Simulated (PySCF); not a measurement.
# Radial density of Db⁷⁷⁺ (dubnium, charge +77)

UHF, [Ar] 3d10, closed-shell 1S. Calculation: PySCF 2.14, in an uncontracted even-tempered set (16 s from 27 bohr⁻², ratio 2.5; 13 p from 36 bohr⁻², ratio 2.5; 7 d from 36 bohr⁻², ratio 2.5; 4 f from 140 bohr⁻², ratio 2.7; 3 g from 210 bohr⁻², ratio 2.7); the spin-free X2C one-electron Hamiltonian (Gaussian nucleus).

```
r (bohr)  4πr²ρ (e/bohr)
 0.00973           147.5
  0.0164           137.0
  0.0275           195.1
  0.0463           181.1
  0.0779           157.6
   0.131           142.5
   0.220           14.90
   0.371         0.08298
```

Densities and radii are taken from the X2C orbitals without a picture-change correction, which distorts them close to the nucleus.

Spin-orbit coupling, which splits the p, d and f shells strongly at this Z, is absent.
